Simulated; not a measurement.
Results of a calculation; reference values are marked as such.
Nb23+, 18 electrons, occupied as [Ar].

Level of theory: Dirac Kohn-Sham, PBEsol, spin-unpolarised, spherical densities, finite nucleus; Fermi nuclear charge, rms radius 4.324 fm (a radial shooting solver on a logarithmic mesh with Libxc functionals).

Energy parts (hartree):
total: -3492.10274
kinetic: 3627.42138
electron-nucleus: -7756.83499
Hartree: 722.22991
exchange-correlation: -84.91904

Orbitals (lengths in bohr, moments of r in powers of bohr; <r^-3> diverges for s and p1/2):
1s1/2: occ. 2; eigenvalue (hartree) -726.3845; <r^2> 0.001759; <1/r> 42.37; <r^4> 8.007e-06
2s1/2: occ. 2; eigenvalue (hartree) -132.1701; <r^2> 0.02887; <1/r> 9.698; <r^4> 0.001424
2p1/2: occ. 2; eigenvalue (hartree) -124.4731; <r^2> 0.02181; <1/r> 9.653; <r^4> 0.0009447
2p3/2: occ. 4; eigenvalue (hartree) -120.9152; <r^2> 0.02312; <1/r> 9.219; <r^-3> 2236; <r^4> 0.001047
3s1/2: occ. 2; eigenvalue (hartree) -45.75135; <r^2> 0.1805; <1/r> 3.711; <r^4> 0.04806
3p1/2: occ. 2; eigenvalue (hartree) -43.00444; <r^2> 0.1707; <1/r> 3.644; <r^4> 0.04474
3p3/2: occ. 4; eigenvalue (hartree) -42.23011; <r^2> 0.1770; <1/r> 3.539; <r^-3> 493.6; <r^4> 0.04790

The highest occupied level is 3p3/2 at -1149.1 eV. The density falls to 0.001 e/bohr^3 at r = 1.10 bohr. The electron density at the nucleus is 8.264e+04 e/bohr^3. Summed over all electrons, <r^2> = 1.608 bohr^2, which gives a Langevin (diamagnetic) susceptibility term of -1.27 x 10^-6 cm^3/mol.

Timing: the run behind this took 0.07 s of wall time on one thread (processor not recorded).
